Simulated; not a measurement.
C2H6CuN⁺, that is Cu(NH3)(vinyl) with one electron fewer. Total charge 1; doublet. Geometry PBE-D4/def2-SVP, that of the neutral singlet.

```tsv
atom	x (Å)	y (Å)	z (Å)
Cu1	-0.354	0.046	-0.361
N2	-2.279	-0.239	-0.691
H3	-2.559	0.058	-1.638
H4	-2.870	0.288	-0.030
H5	-2.548	-1.231	-0.601
C6	1.472	0.322	-0.060
C7	2.149	0.080	1.087
H8	2.092	0.727	-0.891
H9	1.661	-0.322	1.994
H10	3.236	0.271	1.191
```

Estimate the α-spin orbital energies around the gap (eV) with PBE-D4/def2-TZVP, r2SCAN-D4/def2-TZVP, PBE0-D4/def2-TZVP.


```json
{"orbital": "HOMO−5", "PBE-D4/def2-TZVP": "-12.98", "r2SCAN-D4/def2-TZVP": "-13.33", "PBE0-D4/def2-TZVP": "-15.11"}
{"orbital": "HOMO−4", "PBE-D4/def2-TZVP": "-12.56", "r2SCAN-D4/def2-TZVP": "-12.91", "PBE0-D4/def2-TZVP": "-15.09"}
{"orbital": "HOMO−3", "PBE-D4/def2-TZVP": "-12.47", "r2SCAN-D4/def2-TZVP": "-12.84", "PBE0-D4/def2-TZVP": "-15.09"}
{"orbital": "HOMO−2", "PBE-D4/def2-TZVP": "-12.46", "r2SCAN-D4/def2-TZVP": "-12.83", "PBE0-D4/def2-TZVP": "-14.79"}
{"orbital": "HOMO−1", "PBE-D4/def2-TZVP": "-11.59", "r2SCAN-D4/def2-TZVP": "-11.84", "PBE0-D4/def2-TZVP": "-12.92"}
{"orbital": "HOMO", "PBE-D4/def2-TZVP": "-11.11", "r2SCAN-D4/def2-TZVP": "-11.23", "PBE0-D4/def2-TZVP": "-12.22"}
{"orbital": "LUMO", "PBE-D4/def2-TZVP": "-6.05", "r2SCAN-D4/def2-TZVP": "-5.79", "PBE0-D4/def2-TZVP": "-5.07"}
{"orbital": "LUMO+1", "PBE-D4/def2-TZVP": "-5.85", "r2SCAN-D4/def2-TZVP": "-5.41", "PBE0-D4/def2-TZVP": "-4.96"}
{"orbital": "LUMO+2", "PBE-D4/def2-TZVP": "-4.72", "r2SCAN-D4/def2-TZVP": "-4.41", "PBE0-D4/def2-TZVP": "-3.82"}
{"orbital": "LUMO+3", "PBE-D4/def2-TZVP": "-3.68", "r2SCAN-D4/def2-TZVP": "-2.98", "PBE0-D4/def2-TZVP": "-2.76"}
{"orbital": "LUMO+4", "PBE-D4/def2-TZVP": "-3.23", "r2SCAN-D4/def2-TZVP": "-2.85", "PBE0-D4/def2-TZVP": "-2.19"}
{"orbital": "LUMO+5", "PBE-D4/def2-TZVP": "-2.90", "r2SCAN-D4/def2-TZVP": "-1.98", "PBE0-D4/def2-TZVP": "-1.98"}
{"orbital": "β HOMO", "PBE-D4/def2-TZVP": "-11.03", "r2SCAN-D4/def2-TZVP": "-11.19", "PBE0-D4/def2-TZVP": "-12.13"}
{"orbital": "β LUMO", "PBE-D4/def2-TZVP": "-10.83", "r2SCAN-D4/def2-TZVP": "-10.60", "PBE0-D4/def2-TZVP": "-9.68"}
```

Wall times with 10 atoms in the input: PBE-D4/def2-TZVP single point, 11 s; PBE0-D4/def2-TZVP single point, 13 s; r2SCAN-D4/def2-TZVP single point, 18 s. They ran on 4 threads of Arm Neoverse V1. Launch command: `dft run in.yaml --threads 4 --pin off --events-out ev --progress --plain --max-ram 3916MiB`. This isn't a like-for-like benchmark. The hosts were shared with other jobs. The program was a development build.
